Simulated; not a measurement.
The same path of CH6SSi2 (10 atoms, charge 0, multiplicity 1) was run twice with different band settings. Lost on the way: Si3–H10. Made: S4–H10.

Method: RKS PBE0-D4/6-31G*.

Relaxed end points:

```xyz
10
Properties=species:S:1:pos:R:3
C -1.339 0.783 -0.769
Si -0.426 -0.509 0.236
Si 1.740 -0.318 0.822
S 1.121 -1.617 -0.794
H -0.629 1.396 -1.333
H -1.921 1.438 -0.112
H -2.025 0.308 -1.478
H -1.338 -1.368 1.037
H 2.338 -1.009 1.994
H 2.564 0.845 0.400
```

```xyz
10
Properties=species:S:1:pos:R:3
C -1.180 0.832 -0.614
Si -0.270 -0.342 0.542
Si 1.757 0.160 1.552
S 1.579 -1.090 -0.532
H -0.547 1.684 -0.884
H -2.064 1.231 -0.102
H -1.520 0.334 -1.528
H -1.071 -1.585 0.740
H 1.685 -1.209 2.226
H 1.713 -0.065 -1.398
```

Common settings: movable images 7; climbing image yes; optimiser quadratic models (default); start path through a guess of the saddle point; force threshold 0.05 eV/Å; iteration limit 60; end points relaxed.

| run | spring |
| --- | --- |
| 1 | 5.0 eV/Å² |
| 2 | 50.0 eV/Å² |

Q: What does each run give, and how far can it be trusted?

A: Run 1: converged after 8 iterations, highest image 1.963 eV above the first end. A vibrational analysis at the climbing image gives one clearly imaginary mode, 781i cm⁻¹: a first-order saddle point.
Run 2: converged after 8 iterations, highest image 1.963 eV above the first end. Another band between the same ends (7 images) ends at a top of the same energy, where a vibrational analysis finds 1 clearly imaginary mode.
The orbitals stay closed-shell, which can raise the energy where a bond breaks towards radicals; this wasn't checked here.

Wall-clock times: PBE0-D4/6-31G* relaxation (2 runs, 10 atoms), 15 to 32 s each; PBE0-D4/6-31G* vibrational analysis, 1.7 min; PBE0-D4/6-31G* path search (2 runs, 10 atoms), 2.6 to 2.7 min each. They ran on 2 threads of Arm Neoverse V1. Launch command: `dft run input.yaml --threads 2 --pin off --max-ram 3072MiB --backend cpu --events-out ev --progress --plain --runs-dir out`. Each time covers all that its run computed. The hosts were shared, and the program was a development build.
